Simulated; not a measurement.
Relaxation path of [Ge5]+ (start arrangement: zigzag chain). Method: PBE0-D3(BJ)/def2-TZVP, unrestricted.

```xyz
5

Ge    -0.4712     0.0000    -4.0994
Ge     0.7068     0.0000    -2.0497
Ge    -0.4712     0.0000     0.0000
Ge     0.7068     0.0000     2.0497
Ge    -0.4712     0.0000     4.0994
```
Charge +1, spin multiplicity 2.

Energy above the end point at the optimiser's evaluations (trial steps that it rejected included):

```
evaluation | kcal/mol
        1 | ############################## 61.45
        3 | ############################# 60.16
        6 | ########################## 54.16
        8 | ######################## 49.60
       10 | ###################### 45.35
       12 | ##################### 42.03
       15 | ############## 28.66
       17 | ############# 26.93
       19 | ####### 14.33
       21 | ### 5.34
       24 |  0.00
       26 |  0.00
```

Distances along the way (Å):

```csv
evaluation,Ge1–Ge3,Ge1–Ge5,Ge3–Ge5
1,4.10,8.20,4.10
6,3.86,7.12,3.48
11,3.34,5.47,2.95
16,2.46,3.95,2.45
21,2.48,2.44,2.47
26,2.53,2.38,2.53
```

Outcome: the atoms rearrange to a network that is planar, 7 bonds (2 Ge with 2 neighbours, 2 Ge with 3 neighbours, 1 Ge with 4 neighbours); minimum (C2v). The multiplicity was held at 2; other spin states were not compared, and one may lie lower. Another start of this set ends 10.0 kcal/mol lower at this level (three-dimensional, 6 bonds (3 Ge with 2 neighbours, 2 Ge with 3 neighbours); C2v). <S²> = 0.78.
